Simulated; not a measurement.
A structure relaxed at PBE-D4/def2-SVP, charge 0, singlet:

```xyz
33

Al    1.239    1.801   -0.588
C     0.212    2.641    0.871
C     2.483    2.848   -1.696
S     2.419   -0.088    0.271
Al    0.996   -1.515    1.571
C     1.238   -3.327    0.841
C     1.300   -0.895    3.414
S    -1.304   -1.014    1.145
Al   -1.977   -0.510   -1.081
C    -2.153   -2.272   -1.935
C    -3.363    0.884   -0.944
S    -0.077    0.533   -2.135
H    -0.464    3.427    0.469
H    -0.416    1.945    1.462
H     0.899    3.145    1.585
H     3.014    2.230   -2.450
H     3.253    3.336   -1.062
H     1.955    3.658   -2.245
H     2.472   -0.801   -0.890
H     0.938   -3.397   -0.227
H     0.625   -4.066    1.399
H     2.296   -3.657    0.911
H     2.347   -1.086    3.730
H     1.118    0.195    3.528
H     0.635   -1.418    4.134
H    -1.370    0.230    1.698
H    -2.972   -2.865   -1.474
H    -2.383   -2.177   -3.018
H    -1.223   -2.874   -1.851
H    -3.704    1.219   -1.948
H    -4.261    0.510   -0.407
H    -3.002    1.783   -0.401
H    -0.768    1.576   -2.679
```

Question: Give its formula, name or SMILES.

Answer: (Me2Al-mu-SH)3 (C₆H₂₁Al₃S₃).

Question: Summarise the bond lengths by kind (pairs closer than 1.2 times the sum of covalent radii, bridged metal pairs left out).

Answer: 6 × Al–S 2.38 to 2.41 Å; 6 × Al–C 1.97 Å; 18 × C–H 1.11 Å; 3 × H–S 1.36 Å.

Time and hardware: the PBE-D4/def2-SVP relaxation behind this (33 atoms in its input) took 69 s of wall time on 4 threads of Arm Neoverse V1. Launch command: `dft run in.yaml --threads 4 --pin off --events-out ev --progress --plain --max-ram 6963MiB`. The host was shared with other jobs. The program was a development build.
